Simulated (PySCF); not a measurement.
PySCF input:

```python
from pyscf import gto, scf, dft

mol = gto.M(
    atom='''
    C     1.86876872    0.04638959   -0.53613700
    C     0.61395584   -0.26613624   -0.00840916
    C    -0.64956127    0.22916810   -0.25195757
    O    -1.73327986   -0.08215554    0.64450391
    H     1.97774816    0.77605198   -1.33489621
    H     2.70547359   -0.62525058   -0.37841544
    H     0.61342020   -1.06267994    0.74415374
    H    -0.83846975    1.10245060   -0.87304276
    H    -1.59091320    0.41014369    1.46519168
    ''',
    basis='def2-tzvpd',
    charge=-1,
    spin=0,
    verbose=4,
)

mf = dft.RKS(mol, xc='m062x').density_fit(auxbasis='def2-universal-jkfit')
mf.grids.level = 4
mf.conv_tol = 1e-9
mf.max_cycle = 100
mf.max_memory = 1500
mf.kernel()
if not mf.converged:
    mf = mf.newton()
    mf.kernel(mf.make_rdm1())
mf.analyze()
```

**Question.** Which total energy does the run end on?

**Answer.** -192.47167 Eh (M06-2X/def2-TZVPD).
